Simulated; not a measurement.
Input (PBE0/def2-QZVPP): A basis named .json is the Basis Set Exchange file of that set.

Input:
```yaml
crystal:
  periodic: [false, false, false]
  atoms:
    - {symbol: B, position_ang: [-0.43661856, -0.76965890, -1.10615477]}
    - {symbol: H, position_ang: [0.34896007, -1.70157442, -1.19043560]}
    - {symbol: P, position_ang: [0.13753784, 0.31066680, 0.28713562]}
    - {symbol: H, position_ang: [-0.92010685, 1.04893702, 0.86718458]}
    - {symbol: H, position_ang: [0.69117203, -0.15907006, 1.54699049]}
basis:
  gaussian:
    orbitals: def2-QZVPP.json
hamiltonian:
  xc: {name: PBE0}
total_charge: -1
```

Output:

```
WARN dft: RAYON_NUM_THREADS=1 ignored (pool sized by the plan → 1); use --threads N
Functional definition: PBE0
integrals: 0.08 GiB planned
765 factors; their error is unknown
mean field: 0.90 GiB planned
mean field evaluation 1: about -10005.9799 eV, gradient 2.3e1 eV
mean field evaluation 2: about -10001.3436 eV, gradient 4.0e1 eV
mean field evaluation 4: about -10008.0017 eV, gradient 1.4e0 eV
mean field evaluation 8: about -10008.0228 eV, gradient 4.2e-2 eV
mean field evaluation 16: about -10008.0228 eV, gradient 3.2e-5 eV
mean field -10008.02280584 eV, -367.7880544330 hartree, gradient 3.2e-5 eV, S^2 0.000000; 0 other end points of the search recorded, 0 dependent functions left out
reference -10008.02283491 eV, -367.7880555014 hartree; 12, 12 occupied and 205, 205 virtual orbitals, 765 factors
Total energy: -10008.02283491 eV, -367.7880555014 hartree
```
